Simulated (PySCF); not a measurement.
H12NiO6, charge +2, triplet, geometry from GFN2-xTB (such geometries of metal compounds can be far from the true shape). Base run: DF-HF/6-31G (PySCF).

Input for PySCF:
```python
from pyscf import gto, scf

mol = gto.M(
    atom='''
Ni    0.000000    0.000000    0.000000
O    -0.735553    1.843576   -0.772697
H    -1.574761    1.839847   -1.251578
H    -0.164271    2.473733   -1.230213
O     1.671991    0.968439    0.896349
H     1.592031    1.817263    1.350096
H     2.503489    0.999858    0.405193
O     1.197250   -0.322544   -1.731885
H     1.767368   -1.102198   -1.758672
H     0.849415   -0.209270   -2.625731
O    -1.197250    0.322544    1.731885
H    -1.767368    1.102198    1.758672
H    -0.849415    0.209270    2.625731
O    -1.671991   -0.968439   -0.896349
H    -1.592031   -1.817263   -1.350096
H    -2.503489   -0.999858   -0.405193
O     0.735553   -1.843576    0.772697
H     0.164271   -2.473733    1.230213
H     1.574761   -1.839847    1.251578
''',
    basis='6-31g',
    charge=2,
    spin=2,
    verbose=3,
)

mf = scf.UHF(mol)
mf = mf.density_fit(auxbasis='def2-universal-jkfit')
mf.kernel()
mf.analyze()
```

Each row names what was changed in the base input (with any setting that the change needs).

| change | ΔE vs base (kcal/mol) | outcome |
|---|---|---|
| base | 0.000 | converged |
| charge = 3; multiplicity = 4 | - | not converged |
| charge = 4; multiplicity = 3 | - | not converged |
| charge = 2; multiplicity = 5 | 272.8 | converged |
| charge = 1; multiplicity = 2 | -66.0 | converged |
| charge = 2; multiplicity = 1 | (withheld) | converged |
| reference = restricted open-shell | 0.84 | converged |
| charge = 2; multiplicity = 5; reference = restricted open-shell | - | not converged |
| charge = 3; multiplicity = 4; reference = restricted open-shell | - | not converged |
| charge = 3; multiplicity = 2; reference = restricted open-shell | - | not converged |
| charge = 3; multiplicity = 2 | - | not converged |
| charge = 2; multiplicity = 7 | - | not converged |

Task: Complete the blanks.

Result: 
- charge = 2; multiplicity = 1, ΔE vs base (kcal/mol): 84.7

The singlet is a single determinant, while the lowest singlet of octahedral d8 Ni(II) needs more than one, so its ΔE is not the ion's true singlet–triplet gap. The singlet and the open shells are given as the SCF converged; they aren't shown to be the lowest states, and a large step between rows can be another state.

All states are at the same geometry, so the differences are vertical. Another spin state of an ion may lie lower. Anions depend strongly on diffuse functions, and one that lies above the neutral species isn't bound at this level. A row whose <S^2> is well above S(S+1) is a mixture of spin states.
